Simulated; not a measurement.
Dispersion coefficients C6 (hartree bohr^6) between ground-configuration atoms and ions, from the Casimir-Polder integral (3/pi) of alpha_A(iw) alpha_B(iw). Method: scalar-relativistic Kohn-Sham, LB94 model potential, spin-polarised, spherical densities, finite nucleus; open shells are filled with parallel spins first (spin-orbit coupling, left out, can overturn this in heavy ions); Fermi nuclear charge, rms radius of each element as measured or else 0.836 A^(1/3) + 0.57 fm; computed with a radial shooting solver on a logarithmic mesh with Libxc functionals. Response by self-consistent Sternheimer equations with the Hartree and adiabatic LDA kernel, the relativistic mass of each level held fixed and spin-orbit coupling left out. For heavy and open-shell atoms this level of theory can miss by tens of per cent.

C6,Xe3+,Sg+,Sc,Rb,Sg,Yb2+
Xe3+,55.33,,,,,
Sg+,129.6,321.9,,,,
Sc,184.7,518.8,1075,,,
Rb,228.6,659.9,1494,2231,,
Sg,173.9,444.9,764.6,992.9,624.9,
Yb2+,42.82,97.70,133.8,166.4,129.5,34.12

Static polarisabilities (bohr^3): Xe3+ ([Kr] 4d10 5s2 5p3) 9.321, Sg+ ([Rn] 5f14 6d3 7s2) 30.93, Sc ([Ar] 3d1 4s2) 96.58, Rb ([Kr] 5s1) 189.3, Sg ([Rn] 5f14 6d4 7s2) 50.82, Yb2+ ([Xe] 4f14) 6.750. The combination rule 2 Ca Cb / ((alpha_b/alpha_a) Ca + (alpha_a/alpha_b) Cb) gives 615.3 for Sg+-Rb, against 659.9 from the integral.

Timing: 6 timed runs behind this took 0.8 to 5 s of wall time each (median 2.2 s), on one thread (processor not recorded).
